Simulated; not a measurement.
Reactions of `C[CH2][Ga]([Cl])[Cl]`.

Program: an electronic-structure code. Geometries: PBE0-D4/def2-TZVP. ΔE: electronic, gas phase. CBS: MP2 limit from def2 TZ/QZ plus the TZ coupled-cluster correction, frozen cores. This one scheme is used for every species, atoms too. DFT in def2-TZVPP. Open shells (•) are unrestricted, without spin–orbit coupling. Spin–orbit coupling would lower the free atoms: a little for C, Cl; clearly for Ga. Elements past krypton have def2 core potentials. Bonds to Br, Cd, Ga, Mg, Sn are less sure, by a few kJ/mol each and by 10 to 20 or more in all where they break to atoms, as the def2 sets lack core-valence functions. Scalar relativity is left out up to krypton. Each species was taken in one conformer, which may not be the lowest.

```csv
reaction,CCSD(T)/CBS(def2) (kcal/mol)
`C[CH2][Ga]([Cl])[Cl]` + `[NH2][Sn][SH]` → `[SH][Ga]([Cl])[Cl]` + `C[CH2][Sn][NH2]`,?
`C[CH2][Ga]([Cl])[Cl]` + `[NH2][Cd][Br]` → `[Cl][Ga]([Cl])[Br]` + `C[CH2][Cd][NH2]`,15.3
`C[CH2][Ga]([Cl])[Cl]` + `O[SiH3]` → `[SiH3][O][Ga]([Cl])[Cl]` + `CC`,-15.6
`C[CH2][Ga]([Cl])[Cl]` + `C=CCC` → `C=CCCCC` + `[Cl][GaH][Cl]`,9.2
`C[CH2][Ga]([Cl])[Cl]` + `CC(C)(C)OC=O` → `CC(C)(C)[O][Ga]([Cl])[Cl]` + `CCC=O`,-1.8
`C[CH2][Ga]([Cl])[Cl]` + `[OH][AlH][SH]` → `[OH][Ga]([Cl])[Cl]` + `C[CH2][AlH][SH]`,?
`C[CH2][Ga]([Cl])[Cl]` + `CC(C)C(C)(C)C` → `CC(C)(C)C(C)(C)C` + `[CH3][Ga]([Cl])[Cl]`,?
`C[CH2][Ga]([Cl])[Cl]` + `CC1C[SiH2]1` → `C[CH2][GaH][Cl]` + `CC1(Cl)C[SiH2]1`,43.7
`C[CH2][Ga]([Cl])[Cl]` + `[CH3][Mg][N](C)C` → `C[N](C)[Ga]([Cl])[Cl]` + `C[CH2][Mg][CH3]`,7.6
`C[CH2][Ga]([Cl])[Cl]` → 2 C• + 2 Cl• + Ga• + 5 H•,844.6
```

Q: Fill in the missing values. (An estimate is asked.)

A: Computed: `C[CH2][Ga]([Cl])[Cl]` + `[NH2][Sn][SH]` → `[SH][Ga]([Cl])[Cl]` + `C[CH2][Sn][NH2]`: +12.0 kcal/mol; `C[CH2][Ga]([Cl])[Cl]` + `[OH][AlH][SH]` → `[OH][Ga]([Cl])[Cl]` + `C[CH2][AlH][SH]`: +22.9 kcal/mol; `C[CH2][Ga]([Cl])[Cl]` + `CC(C)C(C)(C)C` → `CC(C)(C)C(C)(C)C` + `[CH3][Ga]([Cl])[Cl]`: -2.3 kcal/mol.

Largest T1 diagnostic: 0.016, for `[NH2][Sn][SH]`.

Wall-clock times of runs on species here (4 to 26 atoms): PBE0-D4/def2-TZVPP single point (28 runs), 0.65 to 11 s each on 2 to 6 threads, plus one NVIDIA H100 GPU for 5 of the runs; PBE0-D4/def2-TZVP vibrational analysis (22 runs), 20 s to 6.4 min each on 2 to 4 threads. They ran on various AMD EPYC, Arm Neoverse and Intel Xeon processors (where recorded). Some hosts and some GPUs were shared with other jobs. The program was a development build.
